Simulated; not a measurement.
A set of 12 reactions (group exchange), with CCSD(T)/CBS values in kJ/mol:

```csv
reaction,ΔE
`[Cl][Al]([Cl])[SeH]` + `C1OCS1` → `[SeH]C1OCS1` + `[Cl][AlH][Cl]`,151.1
`OB(F)[NH][GeH3]` + `F[SiH2][AlH2]` → `F[SiH2][AlH][GeH3]` + `NB(O)F`,-19.8
`[SiH3][SiH2][SiH2][GeH2][SiH2][GeH3]` + `[SiH3][GeH2][SiH3]` → `[SiH3][SiH2][SiH2][SiH2][GeH2][SiH3]` + `[GeH3][SiH2][GeH3]`,15.3
`OC[SiH](O)[SiH3]` + `C1[SiH2][SiH2]1` → `OC[SiH]1C[SiH2]1` + `O[SiH2][SiH3]`,30.4
`C[SiH](S)CCl` + `C=CCN` → `C[SiH](N)S` + `C=CCCCl`,-108.5
`C[SiH](F)C=N` + `CN[SiH3]` → `C[SiH](F)N[SiH3]` + `CC=N`,-153.7
`[Li][S]C` + `[CH3][GeH2][Cl]` → `C[CH2][GeH2][Cl]` + `[Li][SH]`,-33.5
`C=CC[TeH]` + CH₃SH → `SC[TeH]` + `C=CC`,3.7
`C/C=C(\C)I` + `CS[SiH]` → `C[Si]SC` + `C/C=C/I`,-26.8
`BB(C)CCl` + `CC(N)F` → `CB(N)CCl` + `BC(C)F`,-161.7
`C[Si](N)(N)S` + `C=CCl` → `C[SiH](N)S` + `C=C(N)Cl`,113.3
`CC[Se][SiH3]` + `O=CC[SiH2]O` → `O[SiH2][Se][SiH3]` + `CCCC=O`,-69.2
```

Program: an electronic-structure code. Geometries: PBE0-D4/def2-TZVP. ΔE: electronic, gas phase. CBS: MP2 limit from def2 TZ/QZ plus the TZ coupled-cluster correction, frozen cores. This one scheme is used for every species. Double bonds are as drawn, so ΔE can hold a change between cis and trans. DFT in def2-TZVPP. Elements past krypton have def2 core potentials. For Ge, I, Li, Se, Te outer-core shells are correlated without core-valence functions, which leaves a few kJ/mol of doubt a bond. Scalar relativity is left out up to krypton. Each species was taken in one conformer, which may not be the lowest. Close contacts that the SMILES don't draw, and that count in the energies: H···Si 1.64 Å in `OC[SiH]1C[SiH2]1`.

(1) Give the mean, mean absolute and largest difference (level minus CCSD(T)/CBS, kJ/mol) for: PBE-D4, PBE0-D4, ωB97M-V, B2PLYP, PBE, r2SCAN, HF/def2-TZVPP, MP2/def2-TZVPP, CCSD/def2-TZVPP, CCSD(T)/def2-TZVPP, HF/def2-QZVPP, SCS-MP2/def2-QZVPP, MP2/CBS(def2), CCSD/CBS(def2). (Estimate.)

The largest T1 diagnostic in the set is 0.016, for `CS[SiH]` (customary mark 0.02).

CCSD(T)/CBS is a level of theory with its own doubt, and the functionals carry their triple-zeta basis error, so these figures describe this set and don't rank the functionals.

Answers

(1) The calculation gave: 
```csv
level,mean,mean absolute,largest
PBE-D4,-1.5,8.4,-19.1
PBE0-D4,-1.1,4.5,-14.4
ωB97M-V,-1.0,2.4,-9.7
B2PLYP,0.2,2.5,-7.0
PBE,-1.3,8.7,-21.5
r2SCAN,-0.6,4.0,-12.3
HF/def2-TZVPP,2.8,6.5,17.7
MP2/def2-TZVPP,0.2,3.2,9.3
CCSD/def2-TZVPP,0.8,1.2,5.5
CCSD(T)/def2-TZVPP,0.5,1.8,4.7
HF/def2-QZVPP,2.7,6.6,17.5
SCS-MP2/def2-QZVPP,1.1,3.0,11.6
MP2/CBS(def2),-0.4,2.4,-5.7
CCSD/CBS(def2),0.3,1.3,3.9
```

Wall-clock times of runs on species here (3 to 20 atoms): PBE-D4/def2-TZVPP single point (47 runs), 0.4 to 4.6 s each on 2 to 6 threads, plus one NVIDIA H100 GPU for 2 of the runs; wB97M-V/def2-TZVPP single point (47 runs), 1.1 to 17 s each on 2 to 6 threads, plus one NVIDIA H100 GPU for 2 of the runs; MP2/def2-QZVPP single point (41 runs), 6.5 to 39 s each on 2 to 6 threads, plus one NVIDIA H100 GPU for 2 of the runs; PBE0-D4/def2-TZVP vibrational analysis (31 runs), 5.5 s to 4.3 min each on 2 to 4 threads. They ran on various AMD EPYC, Arm Neoverse and Intel Xeon processors (where recorded). Some hosts and some GPUs were shared, and the program was a development build.
